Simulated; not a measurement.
A set of 12 reactions (hydrogenolysis), with CCSD(T)/CBS values in kJ/mol:

```json
{"reaction": "`O[SiH2][SiH2]Cl` + H₂ → `O[SiH2][SiH3]` + HCl", "ΔE": "74.1"}
{"reaction": "`CCCC#N` + H₂ → `C#N` + `CCC`", "ΔE": "-24.4"}
{"reaction": "`N[Si](O)([SiH3])[SiH3]` + H₂ → `N[SiH]([SiH3])[SiH3]` + H₂O", "ΔE": "74.5"}
{"reaction": "`N[SiH2][SbH2]` + H₂ → `[SbH3]` + `N[SiH3]`", "ΔE": "15.2"}
{"reaction": "`F[SiH2]C(F)S` + H₂ → `FC[SiH2]F` + H₂S", "ΔE": "-55.9"}
{"reaction": "`O[Si](O)(F)N[SiH2]F` + H₂ → `O[SiH](O)F` + `N[SiH2]F`", "ΔE": "59.7"}
{"reaction": "`O=CC(F)(F)[SiH3]` + H₂ → `FC(F)[SiH3]` + `C=O`", "ΔE": "-35.9"}
{"reaction": "`CC1(O)[SiH2][SiH2]1` + H₂ → `CC1[SiH2][SiH2]1` + H₂O", "ΔE": "-128.0"}
{"reaction": "`BNB(C)N` + H₂ → `CBN` + `BN`", "ΔE": "53.1"}
{"reaction": "`NCOC[SiH3]` + H₂ → `COCN` + SiH₄", "ΔE": "-41.4"}
{"reaction": "`CBCCO` + H₂ → `CBC` + CH₃OH", "ΔE": "-53.7"}
{"reaction": "`Cc1cccc(N)c1` + H₂ → `Cc1ccccc1` + NH₃", "ΔE": "-68.6"}
```

Isolated molecules relaxed with PBE0-D4/def2-TZVP; ΔE leaves out vibrations. CCSD(T)/CBS adds triple-zeta CCSD(T) − MP2 to the extrapolated MP2 energy (def2 sets, frozen cores). This one scheme is used for every species. DFT in def2-TZVPP. Elements past krypton have def2 core potentials. For Sb outer-core shells are correlated without core-valence functions, which leaves a few kJ/mol of doubt a bond. One conformer a species, not always the lowest.

Give the mean, mean absolute and largest difference (level minus CCSD(T)/CBS, kJ/mol) for: r2SCAN-D4, ωB97X-V, ωB97M-V, B2PLYP, PBE, PBE0, HF/def2-TZVPP, CCSD/def2-TZVPP, CCSD(T)/def2-TZVPP, HF/def2-QZVPP, MP2/def2-QZVPP, SCS-MP2/def2-QZVPP, MP2/CBS(def2), CCSD/CBS(def2). (An estimate is asked.)

The program gave:
| level | mean | mean absolute | largest |
| --- | --- | --- | --- |
| r2SCAN-D4 | 5.1 | 5.2 | 14.1 |
| ωB97X-V | -0.3 | 3.8 | -9.4 |
| ωB97M-V | 0.6 | 2.6 | -7.8 |
| B2PLYP | -4.7 | 5.4 | -11.4 |
| PBE | -1.2 | 6.6 | -15.4 |
| PBE0 | -4.5 | 6.2 | -12.3 |
| HF/def2-TZVPP | -19.9 | 19.9 | -35.4 |
| CCSD/def2-TZVPP | -6.9 | 6.9 | -15.3 |
| CCSD(T)/def2-TZVPP | -2.4 | 2.8 | -9.9 |
| HF/def2-QZVPP | -19.9 | 19.9 | -35.4 |
| MP2/def2-QZVPP | 3.8 | 4.3 | 7.6 |
| SCS-MP2/def2-QZVPP | -1.4 | 2.2 | -4.7 |
| MP2/CBS(def2) | 4.8 | 5.4 | 10.7 |
| CCSD/CBS(def2) | -4.5 | 4.5 | -7.5 |

The largest T1 diagnostic in the set is 0.015, for `C=O` (customary mark 0.02).

CCSD(T)/CBS is a level of theory with its own doubt, and the functionals carry their triple-zeta basis error, so these figures describe this set and don't rank the functionals.

Wall times of runs on species here (2 to 17 atoms): PBE0-D4/def2-TZVPP single point (36 runs), 0.05 to 12 s each on 2 to 4 threads, plus one NVIDIA H100 GPU for 4 of the runs; wB97X-V/def2-TZVPP single point (36 runs), 0.15 to 17 s each on 2 to 4 threads, plus one NVIDIA H100 GPU for 4 of the runs; PBE0-D4/def2-TZVP relaxation (36 runs), 0.15 s to 2.4 min each on 2 to 4 threads, plus one NVIDIA H100 GPU for 4 of the runs; PBE0-D4/def2-TZVP vibrational analysis (28 runs), 0.15 s to 3.4 min each on 2 to 4 threads, plus one NVIDIA H100 GPU for one of the runs. They ran on various AMD EPYC and Arm Neoverse processors (where recorded). Some hosts and some GPUs were shared with other jobs. The program was a development build.
